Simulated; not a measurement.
Reaction (redistribution): `NC[SiH]([SiH3])S` + `CO[CH2][ZnH]` → `CO[SiH]([SiH3])S` + `NC[CH2][ZnH]`

Computed with an electronic-structure code on PBE0-D4/def2-TZVP structures; ΔE is electronic, products minus reactants. CCSD(T)/CBS is the MP2 limit (def2-TZVPP, def2-QZVPP) plus CCSD(T) − MP2 in def2-TZVPP, frozen cores. Functionals use def2-TZVPP. Scalar relativity is left out up to krypton. Each species was taken in one conformer, which may not be the lowest. Close contacts that the SMILES don't draw, and that count in the energies: Zn···N 2.48 Å in `NC[CH2][ZnH]`.

```
    level  ΔE (kJ/mol)
r2SCAN-D4       -173.2
     PBE0       -164.4
```

Question: What does CCSD(T)/CBS give? (Best estimate.)

Answer: the program gave: -175.3 kJ/mol. The listed levels differ from it by 2.1, 10.9 kJ/mol.

Largest T1 diagnostic among the species: 0.013.

From PBE to PBE0 (25 % exact exchange), in def2-TZVPP and without D4, ΔE moves by −7.3 kJ/mol.

CCSD(T)/CBS has its own doubt, a few kJ/mol, so smaller differences from it don't rank the levels.

Wall-clock times of runs on species here: CCSD(T)/def2-TZVPP single point (2 runs), 7 s to 7.9 min each. They ran on 2 to 4 threads of AMD EPYC 7R13 (where recorded), plus one NVIDIA H100 GPU for one of the runs. Some shared hosts and GPUs; development build.
